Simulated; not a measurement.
Consider the hydrogenolysis of a Zn–C bond: `[CH3][Zn][CH2]Cl` + H₂ → `[CH3][ZnH]` + `CCl`.

Gas-phase electronic energies from the program, PBE0-D4/def2-TZVP geometries. CCSD(T)/CBS adds triple-zeta CCSD(T) − MP2 to the extrapolated MP2 energy (def2 sets, frozen cores). This one scheme is used for every species. Functionals use def2-TZVPP. B3LYP here is the variant with VWN-RPA as its local correlation; programs differ in this. Scalar relativity is left out up to krypton. One conformer a species, not always the lowest.

(1) Is it downhill or uphill in electronic energy at CCSD(T)/CBS, and by how much? (Best estimate.)

(2) What do these levels give: ωB97X-V, PBE, B3LYP, CCSD/def2-TZVPP, SCS-MP2/def2-QZVPP, MP2/CBS(def2)? (Best estimate.)

Largest T1 diagnostic among the species: 0.014.

## Answers

(1) The calculation gave: Downhill: ΔE = -0.34 eV.

(2) Computed: ωB97X-V -0.43, PBE -0.39, B3LYP -0.48, CCSD/def2-TZVPP -0.45, SCS-MP2/def2-QZVPP -0.36, MP2/CBS(def2) -0.26 eV.

In def2-TZVPP, CCSD(T) changes the Hartree–Fock value by +0.30 eV (the triples alone add +0.06 eV) and MP2 changes it by +0.38 eV. The D4 term adds +0.06 eV with B3LYP and +0.04 eV with PBE0; it sums over pairs of atoms, weighted by their polarisabilities, and B3LYP, whose exchange is more repulsive, gets the larger term. From PBE to PBE0 (25 % exact exchange), in def2-TZVPP and without D4, ΔE moves by −0.06 eV.

Wall times of runs on species here (2 to 9 atoms): PBE0-D4/def2-TZVPP single point (4 runs), 0.05 to 5.5 s each; wB97X-V/def2-TZVPP single point (4 runs), 0.15 to 13 s each; PBE0-D4/def2-TZVP relaxation (4 runs), 0.15 to 33 s each; PBE0-D4/def2-TZVP vibrational analysis (3 runs), 0.15 to 20 s each. They ran on 2 to 4 threads of Arm Neoverse N1 or Arm Neoverse V2 (where recorded). Some hosts were shared, and the program was a development build.
